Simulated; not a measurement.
Species: Sc III. Configuration: [Ar] 3d1.

All-electron calculation, Dirac Kohn-Sham, LDA (Slater exchange, Perdew-Zunger correlation), spin-unpolarised, spherical densities, finite nucleus; open shells fill j = l - 1/2 first; Fermi nuclear charge, rms radius 3.5459 fm. Program: a radial shooting solver on a logarithmic mesh with Libxc functionals.

Energy parts (eV):
| part | energy |
|---|---|
| total | -20723.834 |
| kinetic | 20894.375 |
| electron-nucleus | -49014.467 |
| Hartree | 8396.975 |
| exchange-correlation | -1000.717 |

Orbitals (lengths in bohr, moments of r in powers of bohr; <r^-3> diverges for s and p1/2):
orbital  occ.  eigenvalue (eV)     <r^2>  <r^-3>      <r^4>
1s1/2       2        -4400.260  0.007205       -  0.0001336
2s1/2       2        -488.3830    0.1405       -    0.03490
2p1/2       2        -406.5686    0.1161       -    0.02800
2p3/2       4        -401.9379    0.1180   219.6    0.02883
3s1/2       2         -70.1408     1.335       -      2.890
3p1/2       2         -49.2997     1.581       -      4.357
3p3/2       4         -48.7803     1.602   24.78      4.474
3d3/2       1         -18.1440     3.082   1.659      21.38
3d5/2       0         -18.1072     3.094   1.643      21.54

The highest occupied level is 3d3/2 at -18.144 eV. The density falls to 0.001 e/bohr^3 at r = 3.10 bohr.

The calculation behind this took 0.09 s on one thread (processor not recorded).
